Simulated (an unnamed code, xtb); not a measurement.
Two isomers of C6H10O2

Structure a is `CC[C@]1(C)COC1=O`, a singlet and structure b is `C/C=C/C(=O)OCC`, a singlet. Both are isolated molecules in the gas phase, relaxed with B3LYP-D3(BJ)/def2-SVP, each in the lowest conformer that the search found.

Energies in hartree; the thermal terms are from GFN2-xTB frequencies at re-optimised GFN2-xTB minima (ideal gas, soft modes damped towards free rotors, one conformer each, 298.15 K, 1 atm) and include the zero-point energy:

|  | a | b |
| --- | --- | --- |
| E, CCSD(T)/def2-SVP | −383.762547 | −383.763678 |
| E, MP2/def2-SVP | −383.654924 | −383.652390 |
| E, MP2/def2-TZVPP | −384.370405 | −384.367021 |
| zero-point energy | 0.150691 | 0.147829 |
| H(298 K) − E | 0.160254 | 0.158480 |
| G(298 K) − E | 0.117626 | 0.112883 |

**Question.** Correct the CCSD(T) difference for the basis set by the MP2 change, then work out ΔE, ΔE₀, ΔH and ΔG for a → b in kJ/mol (1 Eh = 2625.50 kJ/mol) and the equilibrium ratio [b]/[a].

**Answer.** 1. Differences b − a: CCSD(T) −0.001131, MP2 in the small set +0.002534, MP2 in the large set +0.003384 Eh.
2. ΔE = −0.001131 + (+0.003384 − (+0.002534)) = −0.000281 Eh = −0.74 kJ/mol.
3. ΔE₀ = ΔE + ΔZPE = −0.000281 + (−0.002862) Eh = −8.25 kJ/mol.
4. ΔH = ΔE + (−0.001774) Eh = −5.40 kJ/mol.
5. ΔG = ΔE + (−0.004743) Eh = −13.19 kJ/mol, so ΔS = (ΔH − ΔG)/T = +26.1 J/(mol K).
6. kT = 0.9442 mEh, so K = [b]/[a] = exp(−ΔG/kT) = exp(+5.32) ≈ 200.

The sums favour b, but ΔE leans on the basis-set step (CCSD(T) alone has the other sign or is under 1 kcal/mol), so the order isn't settled. An error of 4 kJ/mol in ΔG would change K by a factor of 5. Mirror images and further conformers aren't counted.

As drawn, b has 1 C=C in place of 2 C–C. Structure a has a 4-membered ring, b no ring.

Other levels gave ΔE = +26.3 (GFN2-xTB); +94.5 (HF/STO-3G, GFN2-xTB geometries); −6.5 (r2SCAN-D4/def2-SVP, GFN2-xTB geometries); −15.9 (B3LYP-D3(BJ)/def2-SVP); −37.5 (HF/def2-SVP); +6.7 (MP2/def2-SVP); −3.0 (CCSD(T)/def2-SVP) kJ/mol. The correlated steps freeze 8 core orbitals. Programs: unnamed code, xtb 6.7.1.

Wall times with 18 atoms in the input: unnamed code (10 runs), 0.24 to 78 s each. They ran on 4 threads of Arm Neoverse V1. The hosts were shared with other jobs. The unnamed code was a development build.
